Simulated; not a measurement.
W(NEt)Br4 (C2H5Br4NW), relaxed as a triplet with UKS r2SCAN-D4/def2-SVP, starting from the r2SCAN-D4/def2-SVP geometry of the neutral singlet. Force threshold 0.02 eV/Å.

In the def2 sets W takes a core potential; there is no spin–orbit coupling. At r2SCAN-D4/def2-SVP a singlet of charge 0 lies 1.35 eV below the triplet, each at its own geometry.

Start:

Cartesian coordinates in Å:
```
W 0.3186 1.8236 -0.6102
N 0.4752 0.2325 0.0018
C 0.5112 -1.0969 0.5004
C -0.8709 -1.7428 0.4741
H 1.2336 -1.6668 -0.1134
H 0.9170 -1.0584 1.5287
H -0.8047 -2.7655 0.8735
H -1.5802 -1.1696 1.0883
H -1.2597 -1.7898 -0.5533
Br 2.6585 2.6598 -0.5967
Br -0.0479 3.1303 1.4751
Br -2.1294 1.9917 -1.0116
Br 0.5788 1.4519 -3.0568
```

```
step   energy (eV)  largest force component (eV/Å)  SCF passes
   1  -285623.2524                           0.915          27
   2  -285623.2753                           1.091          32
   3  -285623.3414                           0.191          30
   4  -285623.3426                           0.016          28
```

Force components are those of the run's own axes.

End:

```
atom    x (Å)    y (Å)    z (Å)
  W1   0.3270   1.7837  -0.5938
  N2   0.4785   0.1863   0.0202
  C3   0.5090  -1.1465   0.5192
  C4  -0.8735  -1.7906   0.4912
  H5   1.2276  -1.7244  -0.0909
  H6   0.9113  -1.1172   1.5488
  H7  -0.8146  -2.8160   0.8856
  H8  -1.5818  -1.2172   1.1071
  H9  -1.2628  -1.8310  -0.5367
Br10   2.6567   2.7530  -0.6321
Br11  -0.0361   3.2509   1.4263
Br12  -2.1306   2.0933  -1.0498
Br13   0.5894   1.5757  -3.0951
```

By distances, no bond broke or formed. The bond that changes most is W1–Br10, from 2.48 to 2.52 Å (atoms count from 1).

No frequencies were taken in this run, so the end may be a saddle point.

It took 37 s on 2 threads of AMD EPYC 7R13 on a shared host and a share (18 GiB) of an NVIDIA H100 80GB HBM3, peak host memory 0.93 GiB.
